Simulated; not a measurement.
The same substitution along the group F, Cl, Br.

Gas-phase electronic energies from the program, PBE0-D4/def2-TZVP geometries. CBS: MP2 limit from def2 TZ/QZ plus the TZ coupled-cluster correction, frozen cores. Functionals use def2-TZVPP. Elements past krypton have def2 core potentials. For Br, W outer-core shells are correlated without core-valence functions, which leaves a few kJ/mol of doubt a bond. Scalar relativity is left out up to krypton. Each species was taken in one conformer, which may not be the lowest.

```tsv
reaction	ωB97M-V (kJ/mol)	MP2/CBS(def2) (kJ/mol)	PBE0-D4 (kJ/mol)
`CO[Si](C)(O)F` + `C[O][W](=[NH])(=[NH])[OH]` → `C[O][W](=[NH])(=[NH])[O]C` + `CO[SiH](O)F`	106	107	105
`CO[Si](C)(O)Cl` + `C[O][W](=[NH])(=[NH])[OH]` → `C[O][W](=[NH])(=[NH])[O]C` + `CO[SiH](O)Cl`	108	110	106
`CO[Si](C)(O)Br` + `C[O][W](=[NH])(=[NH])[OH]` → `C[O][W](=[NH])(=[NH])[O]C` + `CO[SiH](O)Br`	108	111	106
```

(1) Give the CCSD(T)/CBS values in the same order. (Estimate.)

Largest T1 diagnostic: 0.020, for `C[O][W](=[NH])(=[NH])[OH]`.

Answers

(1) Computed: 104, 105, 106 kJ/mol.

Wall-clock times of runs on species here: PBE0-D4/def2-TZVP vibrational analysis (3 runs), 1.8 to 3.4 min each. They ran on 2 to 4 threads of Arm Neoverse V2 (where recorded), plus one NVIDIA H100 GPU for one of the runs. Some shared hosts and GPUs; development build.
